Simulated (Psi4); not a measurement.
Someone meant to run PBE0/3-21G run with Psi4 1.11 on C3H7NO (SMILES CN(C)C=O), singlet, geometry from GFN2-xTB.

Input for Psi4:
```
memory 2 GB

molecule mol {
0 1
C 
N  1 1.437487
C  2 1.443315 1 116.576150
C  2 1.342778 1 123.269207 3 180.000000
O  4 1.207876 2 125.474585 1 -180.000000
H  1 1.088327 2 109.951624 4 -0.000000
H  1 1.093667 6 108.862086 2 -121.022594
H  1 1.093667 6 108.862086 7 -117.954813
H  3 1.088392 2 107.815183 4 -0.000000
H  3 1.092353 9 109.541914 2 -120.253783
H  3 1.092353 9 109.541914 10 -119.492434
H  4 1.106440 5 122.476278 2 -180.000000
symmetry d2h
}

set {
  basis 3-21g
  reference rks
}

energy('pbe0')
print_variables()
```

It wrote (shortened):

```
Molecule: geometry: Molecule is not complete, please use 'update_geometry'
                    once all variables are set.

Traceback (most recent call last):
  File "psi4", line 375, in <module>
  File "<string>", line 34, in <module>
  File "site-packages/psi4/driver/driver.py", line 446, in energy

RuntimeError:
Fatal Error: User specified point group (D2h) is not a subgroup of the highest detected point group (C1). If this is because the symmetry increased, try to start the calculation again from the last geometry, after checking any symmetry-dependent input, such as DOCC.
The most recent 5 function calls were:

psi::PsiException::PsiException(std::__cxx11::basic_string<char, std::char_traits<char>, std::allocator<char> >, char const*, int)
psi::Molecule::update_geometry()

Printing out the relevant lines from the Psithon --> Python processed input file:
    symmetry d2h
    ""","mol")
    core.IO.set_default_namespace("mol")
    core.set_global_option("BASIS", "3-21g")
    core.set_global_option("REFERENCE", "rks")
--> energy('pbe0')
    print_variables()

!----------------------------------------------------------------------------------!
!                                                                                  !
! Fatal Error: User specified point group (D2h) is not a subgroup of the highest   !
!     detected point group (C1). If this is because the symmetry increased, try to !
!     start the calculation again from the last geometry, after checking any       !
!     symmetry-dependent input, such as DOCC.                                      !
! The most recent 5 function calls were:                                           !
! psi::PsiException::PsiException(std::__cxx11::basic_string<char,                 !
!     std::char_traits<char>, std::allocator<char> >, char const*, int)            !
! psi::Molecule::update_geometry()                                                 !
!                                                                                  !
!----------------------------------------------------------------------------------!
```

Q: Find the mistake and give the fix.

A: A point group was forced that the molecule lacks. The program stops before any SCF cycle: `Fatal Error: User specified point group (D2h) is not a subgroup of the highest`. Mend: drop the line.
```diff
 H  4 1.106440 5 122.476278 2 -180.000000
-symmetry d2h
 }
```
The mended run converges to -246.85540 Eh.
